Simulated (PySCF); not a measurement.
In(H)2(OH)(PH3) (H6InOP), SMILES P.[OH][InH2] (of its parts, which are bonded in the computed structure), neutral, multiplicity 1. The structure is a stationary point at PBE0-D3(BJ)/def2-SVP. The def2 effective core potentials stand for the cores of In; spin–orbit coupling is left out.

All values below come from PBE0-D3(BJ)/def2-SVP in PySCF.

Harmonic wavenumbers (cm⁻¹): 98, 142, 167, 228, 313, 365, 381, 391, 540, 557, 594, 772, 986, 1099, 1117, 1791, 1822, 2422, 2489, 2509, 3896. Rotational constants (GHz): 7.174, 2.198, 1.777; symmetry number 1.

Task: Work out the zero-point energy and the ideal-gas rigid-rotor harmonic-oscillator thermochemistry at 298.15 K and 1 atm.

Result: ZPE = ½ Σ hcν = ½ × 22678 cm⁻¹ = 135.64 kJ/mol. H − E(el) = 157.76 kJ/mol. Entropy in J/(mol K): translation 172.64, rotation 112.31, vibration 71.71, total 356.66. G − E(el) = 51.42 kJ/mol. Cp = 111.75 J/(mol K). Modes under 150 cm⁻¹ make the vibrational entropy uncertain.
